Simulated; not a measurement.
Excited configurations of Pa LXVIII: one electron is placed in a higher orbital outside [Ar] 3d5. The ground configuration is [Ar] 3d6. All-electron calculation, scalar-relativistic Kohn-Sham, PBEsol, spin-polarised, spherical densities, finite nucleus; open shells are filled with parallel spins first (spin-orbit coupling, left out, can overturn this in heavy ions); Fermi nuclear charge, rms radius 5.6995 fm. Program: a radial shooting solver on a logarithmic mesh with Libxc functionals. Excitation = E - E(ground); binding = E(ion) - E, where the ion is the core of charge +68; n* = 68/sqrt(2 binding) in atomic units. These energies are relativistic, and a one-electron ion of charge +68 with no core already has n* below n in this formula (scalar-relativistic equation, point nucleus: 4s 3.892, 4p 3.941, 5s 4.887, 5p 4.936, 5f 4.983, 6s 5.884, 6p 5.933, 6d 5.966, 7p 6.931, 7d 6.964). The quantum defect is therefore taken as that value minus n*, so that it holds no relativistic shift of the bare ion.

outer orbital  excitation (eV)  binding (eV)  quantum defect  eigenvalue (eV)  <r> (bohr)
4s                      2928.3        5000.9           0.345          -4965.3      0.2786
4p                      3313.5        4615.6           0.249          -4581.5      0.2875
5s                      4881.0        3048.2           0.344          -3029.2      0.4564
5p                      5068.2        2860.9           0.247          -2842.6      0.4719
5f                      5325.6        2603.6           0.068          -2582.6      0.4442
6s                      5878.7        2050.4           0.345          -2038.0      0.6779
6p                      5983.4        1945.7           0.247          -1933.8      0.7000
6d                      6069.2        1860.0           0.150          -1847.7      0.7032
7p                      6520.2        1408.9           0.248          -1400.3      0.9718
7d                      6573.1        1356.1           0.152          -1347.3      0.9807

The Delta-SCF ionisation energy is 7929.2 eV (NIST Atomic Spectra Database: 7870 eV, theoretical). Self-interaction in the functional shifts the binding energies and quantum defects, so they are the method's values and not measured ones. Open shells are spherical and high-spin; term and fine-structure splittings are not resolved. Spin-orbit splitting is averaged out at the scalar-relativistic level.

Cost: 12 timed runs behind this took 0.13 to 0.15 s of wall time each (median 0.14 s), on one thread (processor not recorded).
